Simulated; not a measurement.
Reactions of C6H14, SMILES `CCCCCC`.

Program: an electronic-structure code. Geometries: PBE0-D4/def2-TZVP. ΔE: electronic, gas phase. CCSD(T)/CBS is the MP2 limit (def2-TZVPP, def2-QZVPP) plus CCSD(T) − MP2 in def2-TZVPP, frozen cores. This one scheme is used for every species. DFT in def2-TZVPP. One conformer a species, not always the lowest.

```csv
reaction,PBE0-D4 (kJ/mol),ωB97M-V (kJ/mol),B2PLYP (kJ/mol),r2SCAN-D4 (kJ/mol)
`CCCCCC` + H₂O → `CCCO` + propane,37,37,29,33
`CCCCCC` + `COC(=O)O` → `CCCOC(=O)OC` + propane,27,26,19,22
`CCCCCC` + `BO` → `BOCCC` + propane,30,30,22,26
`CCCCCC` + HCl → `CCCCCCl` + CH₄,0,1,-4,-3
`CCCCCC` + H–F → `CCF` + `CCCC`,29,26,17,21
`CCCCCC` + `S[Si]Cl` → `CS[Si]Cl` + `CCCCC`,8,13,7,7
`CCCCCC` + H₂S → `CCCCCS` + CH₄,-6,-4,-6,-7
```

Give the CCSD(T)/CBS values in the same order. (An estimate is asked.)

Computed: 45, 28, 33, 3, 38, 12, -3 kJ/mol.

Largest T1 diagnostic: 0.014, for `S[Si]Cl`.

Wall-clock times of runs on species here: PBE0-D4/def2-TZVP vibrational analysis (13 runs), 0.8 s to 3.1 min each. They ran on 2 to 4 threads of various AMD EPYC processors (where recorded). Some shared hosts; development build.
